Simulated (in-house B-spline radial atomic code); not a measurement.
Settings and results of a run for Fr⁷⁺ (an excited or competing configuration). Level of theory: Dirac-Hartree-Fock, average of configuration, Fermi nucleus of rms radius 5.6951 fm; calculated with a B-spline radial code for spherical atoms.

Command:
```bash
python run_scf.py task.json out
```
Settings (nuclear radius in fm, mass in u):
```
Z                87
configuration    [Xe] 4f14 5d9 5f1 6s2
hamiltonian      dirac
method           hf
spin_polarised   False
nucleus          fermi
rms_radius       5.6951
atomic_mass      223.01973
speed_of_light   137.035999084
```

Output (hartree, bohr):
```
 radial grid: 68 intervals, B-splines of order 8, outer radius 24.9351 bohr

 iter        energy (Eh)    residual
    1      -24283.164332    1.32e+00
    2      -24292.890938    2.94e-01
    3      -24294.350445    9.24e-02
    4      -24294.457330    3.38e-02
    5      -24294.472459    8.01e-03
    6      -24294.473508    2.24e-03
    7      -24294.473582    2.96e-04
    8      -24294.473583    3.83e-05
    9      -24294.473583    1.19e-06
   10      -24294.473583    2.73e-07

 total energy                    -24294.47358
 kinetic                           28910.3867
 electron-nucleus                 -61735.4140
 electron-electron                  8530.5537

 first-order corrections (not in the total)
   Gaunt                            34.2677
   retardation                      -3.6264
   frequency dependence             -0.7590
   self-energy                      26.7273
   Uehling                          -6.1389
   Wichmann-Kroll                    0.3056
   recoil                            0.0349

 orbital      occ     eigenvalue          <r>       <r^2>       <1/r>       r_max    small
 1s1/2      2.000     -3745.7995     0.014802 0.000305663     111.259    0.008956  1.12e-01
 2s1/2      2.000      -693.7936    0.0614549  0.00454185     27.8227     0.05274  2.61e-02
 2p1/2      2.000      -666.7892    0.0501786  0.00317326     27.7317     0.03821  2.62e-02
 2p3/2      4.000      -559.7351    0.0596949  0.00434244     21.3539     0.04648  2.26e-02
 3s1/2      2.000      -176.4671     0.159627   0.0293141     10.1858      0.1484  8.90e-03
 3p1/2      2.000      -164.2751     0.150611   0.0265501     10.0813       0.138  8.83e-03
 3p3/2      4.000      -139.7032     0.167762   0.0327252      8.4108      0.1545  7.81e-03
 3d3/2      4.000      -120.1950     0.145417   0.0248256     8.29293      0.1195  7.66e-03
 3d5/2      6.000      -115.1173     0.150564   0.0264868     7.93669       0.124  7.39e-03
 4s1/2      2.000       -46.7343     0.349694    0.138084     4.33474      0.3321  3.12e-03
 4p1/2      2.000       -41.3003     0.349621    0.139121      4.2225      0.3291  3.02e-03
 4p3/2      4.000       -35.0019     0.383394    0.166996     3.66907      0.3609  2.66e-03
 4d3/2      4.000       -26.2282     0.383984    0.170066     3.47453      0.3507  2.44e-03
 4d5/2      6.000       -25.0458      0.39471    0.179462     3.35056      0.3603  2.34e-03
 5s1/2      2.000       -12.3617     0.752807     0.63286     1.85216      0.7064  9.03e-04
 5p1/2      2.000       -10.2563      0.79141    0.702659     1.73925      0.7331  8.18e-04
 5p3/2      4.000        -8.8892     0.866342    0.841194     1.54468      0.8016  7.03e-04
 4f5/2      6.000       -13.5240     0.392748    0.181811     3.04831      0.3129  1.99e-03
 4f7/2      8.000       -13.2369     0.398271    0.186815     3.00166      0.3173  1.95e-03
 5d3/2      3.600        -5.7642     0.985342      1.0997     1.33324      0.8829  5.48e-04
 5d5/2      5.400        -5.5667      1.01418     1.16426     1.28788      0.9082  5.19e-04
 5f5/2      0.429        -2.6031      1.51878      2.6663    0.834101       1.263  2.31e-04
 5f7/2      0.571        -2.5924       1.5331     2.71324    0.824519       1.279  2.26e-04
 6s1/2      2.000        -3.9641      1.60659     2.86388    0.822432       1.514  2.44e-04
```

Cost of the run: 1.4 s on 1 thread of Arm Neoverse V2 (shared host).

For the Dirac Hamiltonian the kinetic term is c α·p + (β - 1)c².
